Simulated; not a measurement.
A set of 12 reactions (substitution), with CCSD(T)/CBS values in kJ/mol:

| reaction | ΔE |
| --- | --- |
| `C#[C][GeH2][C]#C` + `N=CO` → `C#COC=N` + `C#[C][GeH3]` | 132.3 |
| `CBCOC` + H₂S → `COCS` + `BC` | 47.2 |
| `C/C=C(\O)Cl` + `[OH][GeH2][SeH]` → `C[O][GeH2][SeH]` + `C=C(O)Cl` | 66.5 |
| `CN(C)BN` + `[OH][SnH2][SH]` → `C[O][SnH2][SH]` + `CNBN` | 40.5 |
| `CNC` + `ClB[SeH]` → `C[Se]BCl` + CH₃NH₂ | -27.5 |
| `C#CC(C)C` + HBr → `CC(C)Br` + `C#C` | 20.5 |
| `CB(O)SCO` + `[NH2][GeH3]` → `OC[NH][GeH3]` + `CB(O)S` | 2.2 |
| `C=CNCF` + `C#CO` → `C#COC=C` + `NCF` | 17.4 |
| `CCOC(=O)C(C)CC` + HBr → `CCC(C)Br` + `CCOC=O` | 27.4 |
| `O=CCC=O` + `OC(F)[SiH3]` → `O=COC(F)[SiH3]` + `CC=O` | -47.9 |
| `CC(=O)C(C)C(C)=O` + HI → `CC(=O)I` + `CCC(C)=O` | -9.6 |
| `CO[SiH2]C` + `CNCN` → `CNCNC` + `C[SiH2]O` | -23.5 |

Computed with an electronic-structure code on PBE0-D4/def2-TZVP structures; ΔE is electronic, products minus reactants. CBS: MP2 limit from def2 TZ/QZ plus the TZ coupled-cluster correction, frozen cores. This one scheme is used for every species. DFT in def2-TZVPP. B3LYP here is the variant with VWN-RPA as its local correlation; programs differ in this. def2 core potentials past Kr. For Br, Ge, I, Se, Sn outer-core shells are correlated without core-valence functions, which leaves a few kJ/mol of doubt a bond. Scalar relativity is left out up to krypton. One conformer a species, not always the lowest.

(1) Give the mean, mean absolute and largest difference (level minus CCSD(T)/CBS, kJ/mol) for: PBE-D4, PBE0-D4, B3LYP-D4, ωB97X-V, B2PLYP, PBE, r2SCAN, PBE0, HF/def2-TZVPP, CCSD/def2-TZVPP, CCSD(T)/def2-TZVPP, SCS-MP2/def2-QZVPP, HF/CBS(def2), CCSD/CBS(def2). (Best estimate.)

The largest T1 diagnostic in the set is 0.016, for `O=CCC=O` (customary mark 0.02).

CCSD(T)/CBS is a level of theory with its own doubt, and the functionals carry their triple-zeta basis error, so these figures describe this set and don't rank the functionals.

Results:

(1) The program gave:
| level | mean | mean absolute | largest |
| --- | --- | --- | --- |
| PBE-D4 | -2.7 | 5.5 | -23.4 |
| PBE0-D4 | -0.2 | 3.7 | -15.8 |
| B3LYP-D4 | -2.6 | 4.7 | -16.0 |
| ωB97X-V | -0.1 | 4.7 | -11.4 |
| B2PLYP | -2.7 | 4.0 | -11.1 |
| PBE | -3.9 | 6.3 | -23.3 |
| r2SCAN | -2.5 | 4.6 | -15.4 |
| PBE0 | -1.3 | 4.3 | -15.9 |
| HF/def2-TZVPP | -1.3 | 6.6 | -14.0 |
| CCSD/def2-TZVPP | 1.2 | 3.4 | 9.6 |
| CCSD(T)/def2-TZVPP | 0.4 | 2.3 | 6.2 |
| SCS-MP2/def2-QZVPP | -0.9 | 1.9 | 5.0 |
| HF/CBS(def2) | -1.2 | 6.5 | -14.4 |
| CCSD/CBS(def2) | 0.7 | 1.6 | 3.4 |

Wall times of runs on species here (2 to 23 atoms): PBE-D4/def2-TZVPP single point (47 runs), 0.2 to 13 s each on 2 to 5 threads, plus one NVIDIA H100 GPU for 4 of the runs; wB97X-V/def2-TZVPP single point (47 runs), 0.45 to 19 s each on 2 to 5 threads, plus one NVIDIA H100 GPU for 4 of the runs; MP2/def2-QZVPP single point (37 runs), 4.1 to 42 s each on 2 to 5 threads, plus one NVIDIA H100 GPU for 6 of the runs; PBE0-D4/def2-TZVP vibrational analysis (33 runs), 2.9 s to 5.7 min each on 2 to 4 threads, plus one NVIDIA H100 GPU for one of the runs. They ran on various AMD EPYC, Arm Neoverse and Intel Xeon processors (where recorded). Some hosts and some GPUs were shared, so the times are rough. The program was a development build.
